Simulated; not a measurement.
The gradient vanishes at this geometry of [SiF3Cl2]−.

```xyz
6

Si     0.0830     0.0000     0.0000
F      0.0313     0.0000     1.6685
F      0.0313     0.0000    -1.6685
F      1.7240     0.0000     0.0000
Cl    -0.9348     1.9047     0.0000
Cl    -0.9348    -1.9047     0.0000
```
Charge -1, spin multiplicity 1.

### Question
Is this stationary point a minimum or a saddle point for PBE-D3(BJ)/def2-TZVPD, restricted? Give the evidence from the Hessian.

### Answer
Minimum. Vibrational wavenumbers (cm⁻¹): 69, 124, 270, 292, 312, 346, 382, 400, 506, 578, 783, 812. The finite-difference Hessian keeps the D3 coordination weights fixed. Another start of this set ends 2.46 kcal/mol lower at this level (trigonal bipyramidal, trans Cl/Cl; that end against this one: Cl–Si 2.24 against 2.16 Å; F–Si 1.62 against 1.64/1.67 Å; sorted bond angles differing by up to 56°; D3h).
